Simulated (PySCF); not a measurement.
C₅H₆F₂Se.
Z-matrix (Å and degrees, GFN2-xTB geometry), rows numbered from 1:
```
C 
C   1  1.3307
C   2  1.4441  1  123.76
F   3  1.3592  2  115.20  1     0.10
C   3  1.3388  2  124.96  1  -179.49
Se  5  1.8814  3  130.53  2   179.48
C   6  1.9808  5  102.41  3    -9.59
F   7  1.3539  6  106.77  5  -170.68
H   1  1.0769  2  121.51  3     0.03
H   1  1.0752  2  121.55  3   179.95
H   2  1.0799  1  121.37  3  -179.94
H   5  1.0794  3  118.15  2    -1.62
H   7  1.0928  6  110.70  5    71.27
H   7  1.0927  6  109.92  5   -53.04
```

The closed-shell SCF was solved with PySCF and density fitting under several settings on one GFN2-xTB geometry (grid level 2 and gas phase unless stated).

```json
{"settings": "PBE0/pcSseg-1", "basis functions": "190", "SCF cycles": "12", "E (Eh)": "-2794.3152", "HOMO (eV)": "-6.11", "LUMO (eV)": "-1.18", "dipole (D)": "2.21"}
{"settings": "PBE0/def2-SVPD", "basis functions": "235", "SCF cycles": "12", "E (Eh)": "-2794.0501", "HOMO (eV)": "-6.15", "LUMO (eV)": "-1.24", "dipole (D)": "2.21"}
{"settings": "mPW1PW91/pcSseg-1", "basis functions": "190", "SCF cycles": "12", "E (Eh)": "-2795.1134", "HOMO (eV)": "-6.14", "LUMO (eV)": "-1.20", "dipole (D)": "2.24"}
{"settings": "LDA/pcSseg-1", "basis functions": "190", "SCF cycles": "15", "E (Eh)": "-2788.5923", "HOMO (eV)": "-5.28", "LUMO (eV)": "-2.20", "dipole (D)": "1.76"}
{"settings": "PBE0/3-21G", "basis functions": "97", "SCF cycles": "12", "E (Eh)": "-2781.0971", "HOMO (eV)": "-5.82", "LUMO (eV)": "-0.77", "dipole (D)": "2.30"}
{"settings": "KT2/3-21G, energy threshold 1e-07 Eh", "basis functions": "97", "SCF cycles": "10", "E (Eh)": "-2797.0753", "HOMO (eV)": "-4.75", "LUMO (eV)": "-1.46", "dipole (D)": "1.75"}
```

Problem. Estimate the row for these settings: CAM-B3LYP/def2-SVPD, IEF-PCM chloroform, grid level 1.

Solution. 
```json
{"settings": "CAM-B3LYP/def2-SVPD, IEF-PCM chloroform, grid level 1", "basis functions": "235", "SCF cycles": "11", "E (Eh)": "-2794.7255", "HOMO (eV)": "-7.27", "LUMO (eV)": "-0.06", "dipole (D)": "2.95"}
```

Problem. Over all rows, what range does the HOMO–LUMO gap span?

Solution. From 3.08 eV (LDA/pcSseg-1) to 7.21 eV (CAM-B3LYP/def2-SVPD, IEF-PCM chloroform, grid level 1). The functional of the narrowest has no exact exchange, that of the widest range-separated exact exchange.

Problem. And the dipole moment?

Solution. From 1.75 D (KT2/3-21G, energy threshold 1e-07 Eh) to 2.95 D (CAM-B3LYP/def2-SVPD, IEF-PCM chloroform, grid level 1); the largest is 1.69 times the smallest, and the median is 2.21 D.

Problem. Compare two rows with the functional PBE0: PBE0/pcSseg-1 and PBE0/def2-SVPD. Which energy is lower, and by how much?

Solution. PBE0/pcSseg-1 (190 functions) lies 0.2651 Eh or 166 kcal/mol below PBE0/def2-SVPD (235 functions). The smaller set gives the lower energy; the two sets aren't nested, so the variational bound doesn't order them by size.

Cycle counts include a coarse-grid stage where the run had one. KT2 was designed for NMR shieldings or shifts; total energies of different functionals aren't comparable. The species at its GFN2-xTB geometry (one conformer only).

Wall-clock times with 14 atoms in the input: KT2/3-21G NMR shielding, 14 s; PBE0/3-21G indirect spin-spin coupling, 20 s; LDA/pcSseg-1 NMR shielding, 32 s; PBE0/pcSseg-1 NMR shielding, 34 s; mPW1PW91/pcSseg-1 NMR shielding, 36 s; TDDFT PBE0/def2-SVPD, 50 s; TDDFT CAM-B3LYP/def2-SVPD, 1.7 min. They ran on one thread of Arm Neoverse V1. Each time covers all that its run computed. The hosts were shared with other jobs.
